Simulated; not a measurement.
The numbers below are computed, except where a source is named.
All-electron atom: Re6+ in [Kr] 4d10 4f14 5s2 5p5 5d1 6d1 (not the ground configuration).

Level of theory: Dirac Kohn-Sham, BLYP, spin-unpolarised, spherical densities, point nucleus; open shells are shared between the two j in proportion to 2j + 1 (a radial shooting solver on a logarithmic mesh with Libxc functionals).

Energy parts (eV):
| part | energy |
|---|---|
| total | -454640.86 |
| kinetic | 514330.91 |
| electron-nucleus | -1131440.80 |
| Hartree | 171472.52 |
| exchange-correlation | -9003.48 |

Orbitals (lengths in bohr, moments of r in powers of bohr; <r^-3> diverges for s and p1/2):
| orbital | occ. | eigenvalue (eV) | <r^-3> | <r^4> | small-component weight |
|---|---|---|---|---|---|
| 1s1/2 | 2 | -71661.30 | - | 5.454e-07 | 8.03e-02 |
| 2s1/2 | 2 | -12490.39 | - | 0.00008117 | 1.82e-02 |
| 2p1/2 | 2 | -11954.65 | - | 0.00004878 | 1.83e-02 |
| 2p3/2 | 4 | -10514.27 | 17110 | 0.00007192 | 1.65e-02 |
| 3s1/2 | 2 | -2959.653 | - | 0.002990 | 6.02e-03 |
| 3p1/2 | 2 | -2720.784 | - | 0.002633 | 5.96e-03 |
| 3p3/2 | 4 | -2407.946 | 3892 | 0.003509 | 5.43e-03 |
| 3d3/2 | 4 | -2007.252 | 674.6 | 0.002370 | 5.32e-03 |
| 3d5/2 | 6 | -1939.336 | 570.9 | 0.002587 | 5.18e-03 |
| 4s1/2 | 2 | -687.6522 | - | 0.06971 | 1.99e-03 |
| 4p1/2 | 2 | -588.0360 | - | 0.07583 | 1.90e-03 |
| 4p3/2 | 4 | -515.0083 | 909.4 | 0.1010 | 1.70e-03 |
| 4d3/2 | 4 | -351.5666 | 138.8 | 0.1275 | 1.50e-03 |
| 4d5/2 | 6 | -338.0671 | 115.0 | 0.1393 | 1.45e-03 |
| 4f5/2 | 6 | -131.9532 | 21.86 | 0.3345 | 1.06e-03 |
| 4f7/2 | 8 | -129.4044 | 20.84 | 0.3540 | 1.04e-03 |
| 5s1/2 | 2 | -170.5934 | - | 1.852 | 4.86e-04 |
| 5p1/2 | 1.66667 | -139.1601 | - | 2.558 | 4.19e-04 |
| 5p3/2 | 3.33333 | -126.7283 | 155.0 | 3.372 | 3.71e-04 |
| 5d3/2 | 0.4 | -82.1370 | 17.03 | 7.838 | 2.51e-04 |
| 5d5/2 | 0.6 | -80.4972 | 14.17 | 8.440 | 2.43e-04 |
| 5f5/2 | 0 | -41.5730 | 1.440 | 53.69 | 1.07e-04 |
| 5f7/2 | 0 | -41.4087 | 1.407 | 54.82 | 1.07e-04 |
| 6s1/2 | 0 | -66.6947 | - | 34.20 | 1.42e-04 |
| 6p1/2 | 0 | -56.9061 | - | 50.14 | 1.23e-04 |
| 6p3/2 | 0 | -53.8266 | 39.39 | 61.53 | 1.14e-04 |
| 6d3/2 | 0.4 | -39.6709 | 4.863 | 139.3 | 8.52e-05 |
| 6d5/2 | 0.6 | -39.1977 | 4.116 | 146.1 | 8.39e-05 |
| 7d3/2 | 0 | -23.7336 | 2.315 | 1031 | 4.61e-05 |
| 7d5/2 | 0 | -23.5075 | 1.967 | 1070 | 4.55e-05 |

The highest occupied level is 6d5/2 at -39.198 eV. The configuration is held as typed, so some empty levels lie below it. Summed over all electrons, <r^2> = 33.34 bohr^2, which gives a Langevin (diamagnetic) susceptibility term of -26.4 x 10^-6 cm^3/mol.

The run behind this took 0.22 s on one thread (processor not recorded).
